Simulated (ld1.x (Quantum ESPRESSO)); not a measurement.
## Pseudopotential generation for Lu (Z = 71): PAW, PBE, scalar-relativistic.

ld1.x (Quantum ESPRESSO) 7.5 was run on this input:

```
&input
   title='Lu', zed=71., rel=1, dft='PBE', iswitch=3,
   config='[Xe] 4f14 5d1 6s2 6p0',
   nld=4, rlderiv=3.05, eminld=-6.0, emaxld=5.0, deld=0.02
 /
 &inputp
   pseudotype=3, lpaw=.true., tm=.true., lloc=-1, rcloc=0.60,
   nlcc=.true., new_core_ps=.true., rcore=0.65,
   which_augfun='PSQ', rmatch_augfun_nc=.true.,
   file_pseudopw='Lu.UPF', file_wfcaegen='ae.wfc', file_wfcncgen='nc.wfc', file_beta='beta', file_chi='chi', file_wfcusgen='us.wfc'
 /
8
5S  1  0   2.00   0.00  1.80  2.05  0.0
6S  2  0   2.00   0.00  1.80  2.05  0.0
5P  2  1   6.00   0.00  1.85  2.15  0.0
6P  3  1   0.00   0.00  1.85  2.15  0.0
5D  3  2   1.00   0.00  2.50  2.80  0.0
5D  3  2   0.00   2.60  2.50  2.80  0.0
4F  4  3  14.00   0.00  0.60  0.70  0.0
4F  4  3   0.00   0.65  0.60  0.70  0.0
 &test
   configts(1)='4f14 5s2 5p6 5d1 6s2 6p0'
 /
```

Command:

```bash
ld1.x < Lu.in > Lu.out
```

Resulting log (shortened: banner, matrices, multipoles, cross overlaps and the repeated all-electron block are left out):

```
[... start of the log left out ...]
     s(4F/4F) =  1.000000  <r> =   0.7246  <r2> =    0.7011  r(max) =   0.4664
     s(5D/5D) =  1.000000  <r> =   2.9304  <r2> =   11.0633  r(max) =   1.8447
     s(6S/6S) =  1.000000  <r> =   3.6444  <r2> =   15.1664  r(max) =   3.0797
     s(6P/6P) =  1.000000  <r> =   5.3952  <r2> =   33.9240  r(max) =   4.2623

     ------------------------ End of All-electron run ------------------------

     --------------------- Generating PAW atomic setup --------------------

      Generating local potential from pseudized AE potential:
      Matching radius rcloc =   0.6000

      Local pseudo, rcloc= 0.599 Estimated cut-off energy=    68.77 Ry

      Computing core charge for nlcc:

       r > 0.65 : true rho core
      Core charge pseudized with two Bessel functions
      Integrated core pseudo-charge :  27.36
      Wfc-us  5S rcutus= 2.039  Estimated cut-off energy=    13.52 Ry
      Wfc-us  6S rcutus= 2.039  Estimated cut-off energy=    27.48 Ry
      Wfc-us  5P rcutus= 2.143  Estimated cut-off energy=    18.45 Ry
      Wfc-us  6P rcutus= 2.143  Estimated cut-off energy=    33.77 Ry
      Wfc-us  5D rcutus= 2.822  Estimated cut-off energy=    14.28 Ry
      Wfc-us  5D rcutus= 2.822  Estimated cut-off energy=    13.41 Ry
      Wfc-us  4F rcutus= 0.696  Estimated cut-off energy=   321.44 Ry
      Wfc-us  4F rcutus= 0.696  Estimated cut-off energy=   326.94 Ry

     Required augmentation: PSQ   radius:    2.800000

 %%%%%%%%%%%%%%%%%%%%%%%%%%%%%%%%%%%%%%%%%%%%%%%%%%%%%%%%%%%%%%%%%%%%%%%%%%%%%%
     Error in routine find_q (1):
     too many iterations
 %%%%%%%%%%%%%%%%%%%%%%%%%%%%%%%%%%%%%%%%%%%%%%%%%%%%%%%%%%%%%%%%%%%%%%%%%%%%%%

     stopping ...
```

The run stopped because no Bessel wave vectors were found for the pseudised augmentation function at its matching radius.

The run took about 0.27 s on one core of a shared server CPU.
